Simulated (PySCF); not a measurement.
Precursor series Ti OCH3-SH. Gas-phase values, no solvent. One relaxed conformer stands for each flexible species; it need not be the lowest.

Method: B3LYP-D3(BJ)/def2-TZVP // BP86-D3(BJ)/def2-SVP (PySCF). B3LYP has the VWN-RPA correlation part, as in Gaussian. 

```tsv
species	charge on the central atom (Mulliken) (e)	mean distance from the central atom to its bonded neighbours (Å)	charge on the central atom (meta-Löwdin) (e)	coordination number
0 of 4 OCH3 replaced by SH	1.57	1.801	1.41	4
2 of 4 OCH3 replaced by SH ([Ti(OCH3)2(SH)2])	1.23	2.044	1.22	4
3 of 4 OCH3 replaced by SH	1.02	2.161	1.12	4
4 of 4 OCH3 replaced by SH ([Ti(SH)4])	0.75	2.277	1.01	4
```
